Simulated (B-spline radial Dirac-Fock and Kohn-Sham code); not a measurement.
X-ray scattering factor of Am⁴⁰⁺

System: Am⁴⁰⁺ in the configuration [Kr] 4d10 4f9.

These are calculated numbers from a B-spline atomic structure program; the model is Dirac-Fock orbitals of the configuration average with a finite nucleus. f₀ is the Fourier transform of the spherical electron density, S the Waller-Hartree incoherent function, and s = sin θ/λ.

```csv
s (Å⁻¹),f₀,S
0,55.000,0.000
0.04,54.960,0.029
0.05,54.937,0.045
0.06,54.909,0.065
0.08,54.839,0.116
0.1,54.749,0.181
0.12,54.639,0.260
0.16,54.360,0.460
0.2,54.005,0.714
0.26,53.333,1.191
0.33,52.352,1.884
0.42,50.805,2.960
0.53,48.543,4.506
0.67,45.219,6.719
0.86,40.266,9.914
1.09,34.237,13.716
1.39,27.327,18.202
1.77,21.015,23.070
2.26,16.407,28.361
2.88,13.351,33.712
3.66,10.464,38.489
4.66,7.479,42.522
5.94,5.438,45.948
```

f₀ starts at the number of electrons, 55, and has fallen to half at s ≈ 1.38 Å⁻¹. The sum of ⟨r²⟩ over the electrons is 3.422 bohr².
